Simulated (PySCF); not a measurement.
Several molecules and their computed UV-vis stick spectra, shuffled. Method used: PySCF, TDDFT PBE0/def2-SVPD, vertical, gas phase, core orbitals frozen in the response. Geometries: GFN2-xTB; one conformer of each isolated species. Triplets are in the Tamm–Dancoff approximation.

A. `C1=Cc2ccccc2C1`
B. `CC(C)O[SiH2]S[SiH3]`
C. `FC(F)(F)C(F)(F)[C@@H]1C=N1`
D. `O=C1C=C(C(F)(F)F)CC1`
E. `CCCC(C)(C)F`

Lowest singlet levels (six at most, fewer where fewer were computed) with oscillator strengths:

1. 339 nm (f 0.000); 204 nm (f 0.337); 191 nm (f 0.000); 175 nm (f 0.015); 170 nm (f 0.000); 165 nm (f 0.053); T1 3.19 eV
2. 236 nm (f 0.000); 178 nm (f 0.024); 152 nm (f 0.004); 150 nm (f 0.100); 146 nm (f 0.020); 143 nm (f 0.002); T1 4.43 eV
3. 149 nm (f 0.023); 145 nm (f 0.032); 140 nm (f 0.006); 139 nm (f 0.000); 135 nm (f 0.017); 135 nm (f 0.000); T1 8.20 eV
4. 225 nm (f 0.008); 200 nm (f 0.003); 195 nm (f 0.005); 183 nm (f 0.001); 178 nm (f 0.040); 178 nm (f 0.004); T1 5.20 eV
5. 252 nm (f 0.028); 244 nm (f 0.171); 210 nm (f 0.202); 199 nm (f 0.006); 193 nm (f 0.248); 188 nm (f 0.079); T1 3.30 eV

Task: Which spectrum belongs to which structure?

Result: 1 = D, 2 = C, 3 = E, 4 = B, 5 = A.
- A: S1 at 4.91 eV, HOMO→LUMO+1 (52%), HOMO→LUMO (26%), HOMO-1→LUMO (21%); Löwdin shares by element: HOMO carbon 63% or more (atoms not listed hold the other 37%); LUMO carbon 59% or more (atoms not listed hold the other 41%); HOMO -6.33 and LUMO -0.69 eV; point group Cs.
- B: S1 at 5.51 eV, HOMO→LUMO (97%); Löwdin shares by element: HOMO sulfur 68%, silicon 20%; LUMO silicon 40%, sulfur 18%, hydrogen 7% or more (atoms not listed hold the other 36%); HOMO -7.11 and LUMO -0.32 eV.
- C: S1 at 5.25 eV, HOMO→LUMO (99%); Löwdin shares by element: HOMO carbon 47% or more, nitrogen 43%; LUMO carbon 48% or more, nitrogen 38%, hydrogen 8% or more; HOMO -8.84 and LUMO -1.53 eV.
- D: S1 at 3.66 eV, HOMO→LUMO (97%); Löwdin shares by element: HOMO oxygen 61%, carbon 32% or more; LUMO carbon 62% or more, oxygen 18% (atoms not listed hold the other 21%); HOMO -7.75 and LUMO -2.23 eV; point group Cs, 3 of its 6 listed states under f = 0.0005.
- E: S1 at 8.32 eV, HOMO→LUMO (98%); Löwdin shares by element: HOMO carbon 50% or more, fluorine 16% (atoms not listed hold the other 35%); LUMO carbon 32% or more, hydrogen 9% or more (atoms not listed hold the other 60%); HOMO -8.76 and LUMO 0.65 eV.

Without π bonds the low states may be Rydberg-like; a valence basis with one diffuse set may place them up to an eV too high.

Run times: 5 timed runs behind this (TDDFT PBE0/def2-SVPD; inputs of 12 to 20 atoms) took 37 to 67 s of wall time each (median 49 s), on one thread of various AMD EPYC, Arm Neoverse and Intel Xeon processors (where recorded). Some hosts were shared, so the times are rough.
